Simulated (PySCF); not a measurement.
C7H15B.
Numbering: `[CH3:1][CH2:2][B:3]1[CH2:4][CH2:5][CH2:6][CH2:7][CH2:8]1` (hydrogens: H9, H10, H11 on C1; H12, H13 on C2; H14, H15 on C4; H16, H17 on C5; H18, H19 on C6; H20, H21 on C7; H22, H23 on C8)

The closed-shell ground state was solved at several levels (PySCF, density fitting, gas phase, non-relativistic). Geometry: PBE0-D3(BJ)/def2-SVP, one conformer, isolated molecule.

```tsv
level	basis functions	total energy (Eh)	HOMO (eV)	LUMO (eV)	gap (eV)	dipole (D)
wB97X-D/pcSseg-1	211	-300.5122	-9.52	1.71	11.23	0.07
PBE0/pcSseg-1	211	-300.2296	-7.63	-0.18	7.45	0.07
```

(1) Estimate the row for wB97X-D/def2-SVPD, a basis of 280 functions; the other rows only guide the guess.

(2) Over all these levels, which gives the widest orbital gap and which the narrowest?

(3) How far do the dipole and the HOMO energy spread over the levels?

Results:

(1) Total energy -300.3536 Eh, HOMO -9.49 eV, LUMO 1.64 eV, gap 11.13 eV, dipole 0.06 D.

(2) wB97X-D/pcSseg-1 (range-separated hybrid) has the widest, 11.23 eV, and PBE0/pcSseg-1 (global hybrid, 25 % exact exchange) the narrowest, 7.45 eV. The two share the basis. From the narrowest to the widest the HOMO moves by -1.89 eV and the LUMO by +1.89 eV.

(3) The dipole runs from 0.06 to 0.07 D (mean 0.07 D) and the HOMO from -9.52 to -7.63 eV.

wB97X-D is run here without its empirical dispersion term; that term would change no orbital, density or response property at a fixed geometry.

Wall-clock times with 23 atoms in the input: wB97X-D/pcSseg-1 NMR shielding, 69 s; PBE0/pcSseg-1 NMR shielding, 76 s; TDDFT wB97X-D/def2-SVPD, 7.8 min. They ran on one thread of Intel Xeon at 2.7 GHz. The times give a sense of scale, and aren't a controlled comparison. The hosts were shared with other jobs, which can slow a run.
